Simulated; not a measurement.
Pulling on the Ga1–H2 bond in FGaH4O (SMILES O.[F][GaH2]) (multiplicity 1 held, fragments rigid). Energies count from the point at 1.557 Å.
Geometry at that point (charge 0, multiplicity 1):
```xyz
7

Ga     0.355    -0.419    -0.046
H      0.628    -1.193     1.278
H      1.267    -0.187    -1.296
F     -1.414    -0.283    -0.433
O      0.038     1.628     0.612
H     -0.908     1.600     0.386
H      0.442     2.302     0.050
```

Restricted levels (R-, RO-) in cc, def2 and unpolarised 6-31G sets keep to the state of the molecule at rest. U- levels take the lowest unrestricted solution at each point, which mixes spins at long bonds. Active spaces are followed from a long bond inwards. Curves can end on different states.

Cores are frozen in the correlated methods.

Programs: an electronic-structure code. Each number belongs to the level named beside it.

```tsv
level	energy at R = 4.984 Å (kJ/mol)
R-MP2/cc-pVDZ	480.5
R-SCS-MP2/cc-pVDZ	448.0
U-SCS-MP2/cc-pVDZ	348.0
R-CCSD/cc-pVDZ	382.9
U-CCSD/cc-pVDZ	351.2
CASSCF(2,2)/cc-pVDZ	322.2
SC-NEVPT2 on CASSCF(2,2)/cc-pVDZ	?
FIC-NEVPT4(SD) on CASSCF(2,2)/cc-pVDZ	350.1
FIC-MRCISD+Q on CASSCF(2,2)/cc-pVDZ	352.9
```

At this distance R-CCSD ends too high (382.9 kJ/mol, against 351.2 for U-CCSD and 352.9 for FIC-MRCISD+Q), and R-MP2 and R-SCS-MP2 higher still: this is a failure of these methods on a closed-shell reference once the bond is broken, not the bond's true energy.

### Question
What belongs in the gaps?

### Answer

- SC-NEVPT2 on CASSCF(2,2)/cc-pVDZ, energy at R = 4.984 Å (kJ/mol): 336.8

Doubts at one or more of the structures used: a restricted determinant that unrestricted orbitals would lower (R-MP2/cc-pVDZ, R-SCS-MP2/cc-pVDZ, R-CCSD/cc-pVDZ); a spin-contaminated determinant (U-SCS-MP2/cc-pVDZ, U-CCSD/cc-pVDZ); other coupled-cluster roots lie near (R-CCSD/cc-pVDZ); T1 above 0.05 (R-CCSD/cc-pVDZ).
